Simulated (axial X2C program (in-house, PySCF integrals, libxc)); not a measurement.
Results of a calculation; reference values are marked as such.
TsF⁻: input and output

Program: an axial X2C code built on PySCF integrals.

Input file and command:
```json
{
 "zs": [
  117,
  9
 ],
 "q": -1,
 "bas": [
  "dyall-acv3z",
  "dyall-av3z"
 ],
 "levels": [
  "PBE0",
  "HF",
  "M06"
 ],
 "cc": true,
 "r0": 2.29,
 "thr": -1.0,
 "nmax": 90,
 "npts": 10,
 "nst": 2,
 "ntry": 6
}
```
```bash
python so2c_b.py task.json out
```

Keys: zs atomic numbers; q charge; bas basis sets; levels methods; cc coupled cluster on or off; r0 starting distance in Å; thr threshold in hartree for freezing inner shells (an s shell follows its p shell); nmax most natural virtual spinors; npts points on the curve; nst determinants followed; ntry starts of the search. HF also brings MP2.

Output of the M06 step, spin-free, at R = 2.484 Å for the state M_S = 1/2, Λ = 0. It starts from PBE0 orbitals of this distance.

```
spin-free X2C-1e  M06
basis functions 252  fitting functions 1231  grid points 5083
iter        total energy     max residual
   1     -53150.854675706     5.45e-01
   2     -53150.869336070     1.15e-02
   3     -53150.862786035     2.54e-02
   4     -53150.871171114     2.64e-03
   5     -53150.871300391     6.94e-04
   6     -53150.871323146     2.65e-04
   7     -53150.871325263     5.45e-05
   8     -53150.871325475     1.42e-05
   9     -53150.871325493     1.12e-05
  10     -53150.871325496     2.07e-06
  11     -53150.871325497     7.31e-07
converged
one-electron -71569.81200635  Coulomb 18993.91850606  exact exchange -210.77221667  xc functional -588.53073056  nuclear repulsion 224.32512202
```
Energies are in hartree; totals compare only within one Hamiltonian and basis.

Cost: the calculation behind this (2 atoms in its input) took 18 s of wall time on one thread of Arm Neoverse V1. The host was shared, so the time is rough.
